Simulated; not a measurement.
Consider the redistribution: `[F][AlH][CH2][SiH2]S` + `[OH][Al]([F])[SH]` → `[OH][Al]([SH])[AlH][F]` + `FC[SiH2]S`.

Isolated molecules relaxed with PBE0-D4/def2-TZVP; ΔE leaves out vibrations. CCSD(T)/CBS is the MP2 limit (def2-TZVPP, def2-QZVPP) plus CCSD(T) − MP2 in def2-TZVPP, frozen cores. DFT in def2-TZVPP. B3LYP here is the variant with VWN-RPA as its local correlation; programs differ in this. Each species was taken in one conformer, which may not be the lowest. Close contacts that the SMILES don't draw, and that count in the energies: S···Al 2.56 Å in `[F][AlH][CH2][SiH2]S`.

`[F][AlH][CH2][SiH2]S`:

Cartesian coordinates in Å:
```
F -0.798 -1.868 1.668
Al -0.886 -0.266 1.216
C -0.938 0.004 -0.758
Si 0.796 0.568 -0.958
S 1.626 0.212 1.075
H -1.494 0.785 2.227
H -1.121 -0.949 -1.261
H -1.665 0.742 -1.102
H 1.690 -0.155 -1.896
H 0.968 2.034 -1.101
H 1.821 -1.107 0.890
```

`[OH][Al]([F])[SH]`:

Cartesian coordinates in Å:
```
O 0.618 -1.464 0.810
Al 0.202 -0.221 -0.240
F 0.725 -0.313 -1.792
S -0.987 1.488 0.362
H 0.369 -1.512 1.730
H -0.929 2.022 -0.871
```

`[OH][Al]([SH])[AlH][F]`:

Cartesian coordinates in Å:
```
O 0.713 -0.151 2.170
Al 0.170 -0.410 0.586
S -0.181 -2.466 -0.086
Al -0.221 1.601 -0.969
F -0.772 1.157 -2.469
H 0.886 -0.832 2.819
H -0.566 -2.056 -1.308
H -0.029 3.158 -0.745
```

`FC[SiH2]S`:

Z-matrix (Å, degrees):
```
C
Si 1 1.892
F 1 1.393 2 109.3
H 1 1.096 2 111.5 3 -119.5
H 1 1.095 2 111.3 3 119.5
S 2 2.132 1 110.6 3 -60.8
H 2 1.485 1 109.2 3 -177.2
H 2 1.485 1 108.7 3 62.3
H 6 1.345 2 93.4 1 56.7
```

Task: Is it downhill or uphill in electronic energy at CCSD(T)/CBS, and by how much? (Best estimate.)

Result: Computed: Uphill: ΔE = +80.9 kcal/mol.

Task: What do these levels give: PBE-D4, r2SCAN-D4, B3LYP-D4, ωB97X-V, r2SCAN, MP2/def2-QZVPP? (An estimate is asked.)

Result: the program gave: PBE-D4 74.7, r2SCAN-D4 81.6, B3LYP-D4 77.0, ωB97X-V 77.3, r2SCAN 81.3, MP2/def2-QZVPP 86.4 kcal/mol.

Largest T1 diagnostic among the species: 0.013.

From PBE to PBE0 (25 % exact exchange), in def2-TZVPP and without D4, ΔE moves by +2.8 kcal/mol. In def2-TZVPP, CCSD(T) changes the Hartree–Fock value by +5.7 kcal/mol (the triples alone add +0.6 kcal/mol) and MP2 changes it by +11.4 kcal/mol.

Wall times of runs on species here (6 to 11 atoms): PBE-D4/def2-TZVPP single point (4 runs), 2.3 to 3.7 s each on 2 to 4 threads; B3LYP-D4/def2-TZVPP single point (4 runs), 4.6 to 8 s each on 2 to 4 threads; r2SCAN-D4/def2-TZVPP single point (4 runs), 3.6 to 9 s each on 2 to 4 threads; MP2/def2-QZVPP single point (4 runs), 14 to 26 s each on 2 to 4 threads; PBE0-D4/def2-TZVP relaxation (4 runs), 27 to 54 s each on 2 to 4 threads; PBE0-D4/def2-TZVP vibrational analysis (3 runs), 1.8 to 2.9 min each on 2 threads. They ran on Arm Neoverse V2 or Intel Xeon Platinum 8488C (where recorded). Some hosts were shared, and the program was a development build.
